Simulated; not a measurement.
```xyz
10

O     1.5187   -0.2172   -0.7762
C     0.8501   -1.2278   -0.8221
B    -0.6137   -1.2190   -0.1425
O    -0.9937   -0.0788    0.4319
Si   -0.2804    1.4276    0.6286
H     1.2672   -2.1244   -1.3297
H    -1.3405   -2.1717   -0.1395
H    -0.0427    2.0779   -0.6790
H     0.9419    1.3325    1.4570
H    -1.3069    2.2009    1.3716
```

Total charge 0; spin multiplicity 1.

Task: List the PBE0/def2-TZVPP orbital energies in eV. (Best estimate.)

Result: The calculation gave: Occupied: -1803.23, -523.50, -523.44, -280.55, -185.65, -145.47, -100.18, -100.10, -100.10, -29.99, -28.81, -17.87, -16.58, -14.62, -13.46, -12.66, -12.21, -12.03, -11.25, -9.98, -9.50, -9.42, -7.37. Lowest empty: -2.64, 0.25, 0.87, 1.40, 1.82, 2.00, 2.40, 2.58.
